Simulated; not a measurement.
Reaction (ligand exchange at the Si–C bond): `C[SiH2]C=C(F)F` + `[OH][GeH3]` → `C[SiH2][O][GeH3]` + `C=C(F)F`

Calculated with an electronic-structure code (gas phase, PBE0-D4/def2-TZVP geometries, no zero-point term in ΔE). CCSD(T)/CBS adds triple-zeta CCSD(T) − MP2 to the extrapolated MP2 energy (def2 sets, frozen cores). DFT in def2-TZVPP. B3LYP here is the variant with VWN-RPA as its local correlation; programs differ in this. For Ge outer-core shells are correlated without core-valence functions, which leaves a few kJ/mol of doubt a bond. Scalar relativity is left out up to krypton. One conformer a species, not always the lowest.

| level | ΔE (eV) |
| --- | --- |
| B3LYP-D4 | -1.04 |
| ωB97X-V | -1.01 |
| B2PLYP | -1.05 |
| PBE | -0.88 |
| r2SCAN | -0.99 |
| B3LYP | -1.05 |
| SCS-MP2/def2-TZVPP | -1.06 |
| CCSD/def2-TZVPP | -1.06 |

**Question.** What does CCSD(T)/CBS give? (Best estimate.)

**Answer.** The program gave: -1.03 eV. The listed levels differ from it by -0.01, 0.02, -0.02, 0.15, 0.04, -0.02, -0.03, -0.03 eV.

Largest T1 diagnostic among the species: 0.012.

From PBE to PBE0 (25 % exact exchange), in def2-TZVPP and without D4, ΔE moves by −0.06 eV. In def2-TZVPP, CCSD(T) changes the Hartree–Fock value by +0.21 eV (the triples alone add +0.03 eV) and MP2 changes it by +0.22 eV.

CCSD(T)/CBS has its own doubt, a few kJ/mol and more with outer-core shells, so smaller differences from it don't rank the levels.

Wall-clock times of runs on species here (6 to 12 atoms): PBE0-D4/def2-TZVPP single point (4 runs), 0.4 to 6 s each; wB97X-V/def2-TZVPP single point (4 runs), 1 to 16 s each; PBE0-D4/def2-TZVP relaxation (4 runs), 2.2 to 45 s each; CCSD(T)/def2-TZVPP single point (4 runs), 2.5 s to 9.4 min each. They ran on 2 to 4 threads of various Arm Neoverse and Intel Xeon processors (where recorded). Some hosts were shared with other jobs. The program was a development build.
